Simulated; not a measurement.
PBE against PBE0 for [isotetrasilane]+, multiplicity 2. Each level is taken at its own relaxed geometries (where no basis is named, def2-TZVP; DFT functionals carry a dispersion term only where D3 is named).

The structure compared is the lowest at PBE0 among those that both levels reach and that pass the checks made (modes over 15 cm⁻¹, clear bonding, no singlet with degenerate open orbitals and, where defined, T1 under 0.022 for singlets or 0.03 for open shells and <S²> within 0.1 of the pure value). Its geometry at PBE0:

```xyz
14

Si     0.2424     1.8165    -0.8542
Si    -0.1897     0.0759     0.8150
Si     1.9436    -0.7164    -0.0955
Si    -2.1461    -1.1888     0.4825
H      1.6748     2.1755    -0.9047
H     -0.2964     1.2663    -2.1142
H     -0.6076     2.8504    -0.2044
H      0.0940     0.5883     2.1789
H      2.9948     0.1027     0.5384
H      1.9121    -0.6519    -1.5716
H      1.8295    -2.1027     0.4355
H     -2.0507    -2.3185     1.4358
H     -3.2696    -0.2739     0.7904
H     -2.1312    -1.6237    -0.9320
```
Charge +1, spin multiplicity 2.

```json
[
 {"quantity": "lost Si–Si, Si–H; formed Si–H, Si–H (bonds: 11 H–Si, 2 Si–Si) (Cs) above isotetrasilane (C1) (kcal/mol)", "PBE": "5.0", "PBE0": "4.7", "PBE − PBE0": "+0.3"},
 {"quantity": "mean Si–H bond (Å)", "PBE": "1.491", "PBE0": "1.481", "PBE − PBE0": "+0.010"},
 {"quantity": "shortest Si–Si bond (Å)", "PBE": "2.359", "PBE0": "2.353", "PBE − PBE0": "+0.006"},
 {"quantity": "longest Si–Si bond (Å)", "PBE": "2.455", "PBE0": "2.451", "PBE − PBE0": "+0.004"},
 {"quantity": "highest mode (cm⁻¹)", "PBE": "2238", "PBE0": "2302", "PBE − PBE0": "-64"},
 {"quantity": "harmonic zero-point energy (kcal/mol)", "PBE": "49.78", "PBE0": "51.57", "PBE − PBE0": "-1.79"}
]
```

Energy differences are electronic, without zero-point terms. The ab initio and DFT runs are unrestricted. Only some starts were tried; other isomers or loose complexes may lie lower. Modes are matched by rank, not by symmetry. 

PBE0 is itself an approximate functional, so these are differences between two approximations. Differences are taken before rounding.
Like structures have the same bonds, angles within 12° and torsions within 30°; open shells and d-metal species must also agree within 0.045 Å and 12 % in the top mode, and such a diatomic may not be both longer by over 0.015 Å and stiffer by over 3 % at one level, to screen out the grossest mismatches of electronic state.
Bonds are judged by distance (1.2 times the sum of covalent radii, 1.32 for bridging hydrogen, 1.5 where pieces are held stiffly; atoms across a flat four-ring of two O, N, S or halogen bridges, and doubly bridged s-block atoms, are not joined).
